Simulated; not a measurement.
The numbers below are computed, except where a source is named.
All-electron atom: Mc in [Rn] 5f14 6d10 7p3 7d2 (a chosen configuration; the ground configuration is not known). Level of theory: Dirac Kohn-Sham, PBE, spin-unpolarised, spherical densities, finite nucleus; open shells fill j = l - 1/2 first; Fermi nuclear charge, rms radius 6.1 fm (estimated from 0.836 A^(1/3) + 0.57 fm) (a radial shooting solver on a logarithmic mesh with Libxc functionals).

Normalised radial functions P(r) = r R(r) (large component), r in bohr:

r,6d5/2,7p1/2,7p3/2
0.002885,0.0004,0.0446,0.0075
0.00407,0.0010,0.0570,0.0130
0.00574,0.0024,0.0720,0.0218
0.008097,0.0060,0.0882,0.0352
0.01142,0.0142,0.1012,0.0529
0.01611,0.0320,0.1019,0.0719
0.02273,0.0671,0.0756,0.0821
0.03206,0.1267,0.0101,0.0661
0.04522,0.2035,-0.0826,0.0084
0.06379,0.2518,-0.1396,-0.0746
0.08998,0.1784,-0.0688,-0.1074
0.1269,-0.0695,0.1155,-0.0104
0.179,-0.3198,0.1771,0.1347
0.2525,-0.2047,-0.0646,0.0824
0.3562,0.2838,-0.2620,-0.1558
0.5025,0.4700,0.0280,-0.1508
0.7088,-0.0806,0.3866,0.1863
0.9998,-0.7804,0.1359,0.3043
1.41,-0.9328,-0.4812,-0.0651
1.989,-0.6024,-0.7745,-0.5272
2.806,-0.2344,-0.5841,-0.6550
3.958,-0.0518,-0.2511,-0.4485
5.583,-0.0056,-0.0593,-0.1845
7.876,-0.0002,-0.0065,-0.0416
11.11,0.0000,-0.0002,-0.0041
15.67,0.0000,0.0000,-0.0001
22.1,0.0000,0.0000,0.0000

6d5/2: eigenvalue -27.888 eV, 3 radial nodes at r = 0.117, 0.295, 0.684 bohr, <r> = 1.49 bohr, 90 % of the charge inside 2.19 bohr. 7p1/2: eigenvalue -15.095 eV, 5 radial nodes at r = 0.0334, 0.103, 0.236, 0.492, 1.08 bohr, <r> = 2.31 bohr, 90 % of the charge inside 3.36 bohr. 7p3/2: eigenvalue -8.104 eV, 5 radial nodes at r = 0.0469, 0.130, 0.286, 0.595, 1.35 bohr, <r> = 3.07 bohr, 90 % of the charge inside 4.51 bohr.

The calculation behind this took 0.23 s (wall time) on one thread (processor not recorded).
